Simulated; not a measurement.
All-electron atom: Hf+ in [Xe] 4f14 5d1 6s2. All-electron calculation, Dirac Kohn-Sham, PBEsol, spin-unpolarised, spherical densities, point nucleus; open shells fill j = l - 1/2 first. Program: a radial shooting solver on a logarithmic mesh with Libxc functionals.

X-ray form factor f0, the Fourier transform of the density (f0(0) = 71):

| sin(theta)/lambda (1/angstrom) | f0 (electrons) |
|---|---|
| 0.05 | 69.998 |
| 0.1 | 67.442 |
| 0.15 | 64.175 |
| 0.2 | 60.746 |
| 0.25 | 57.336 |
| 0.3 | 53.991 |
| 0.4 | 47.678 |
| 0.5 | 42.138 |
| 0.6 | 37.426 |
| 0.8 | 29.975 |
| 1 | 24.511 |
| 1.25 | 19.891 |
| 1.5 | 17.011 |
| 2 | 13.472 |

Timing: the run behind this took 0.23 s of wall time on one thread (processor not recorded).
